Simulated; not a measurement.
`O[Si](O)(O)CF`, relaxed with RKS PBE-D4/def2-SVP from a rough embedded geometry. The force threshold is 0.03 eV/Å; the program also tests the step.

Charge 0, multiplicity 1.

Start:

```xyz
11

O    -0.266   -0.890    1.569
Si    0.110    0.148    0.356
O     1.742    0.210    0.394
O    -0.371    1.658    0.736
C    -0.575   -0.391   -1.312
F    -0.044   -1.568   -1.666
H    -1.195   -0.704    1.928
H     2.200   -0.652    0.288
H     0.346    2.291    1.060
H    -1.643   -0.468   -1.276
H    -0.304    0.363   -2.076
```

**Question.** How much energy does the relaxation release, and in how many steps? (An estimate is asked.)

**Answer.** Computed: 40.71 kJ/mol, in 18 steps, 1 of them rejected.

**Question.** Which bonds change most? (Best estimate.)

**Answer.** Computed: C5–F6 from 1.339 to 1.411 Å; C5–H10 from 1.071 to 1.114 Å; Si2–O3 from 1.633 to 1.674 Å; O4–H9 from 1.010 to 0.973 Å.

**Question.** Give the relaxed structure. (Best estimate.)

**Answer.** The calculation gave: 
```xyz
11

O    -0.199   -0.854    1.533
Si    0.205    0.265    0.358
O     1.875    0.376    0.297
O    -0.371    1.807    0.608
C    -0.660   -0.335   -1.224
F    -0.969   -1.702   -1.058
H    -0.763   -1.552    1.145
H     2.321   -0.386    0.706
H     0.201    2.368    1.160
H    -1.606    0.229   -1.388
H    -0.033   -0.217   -2.136
```
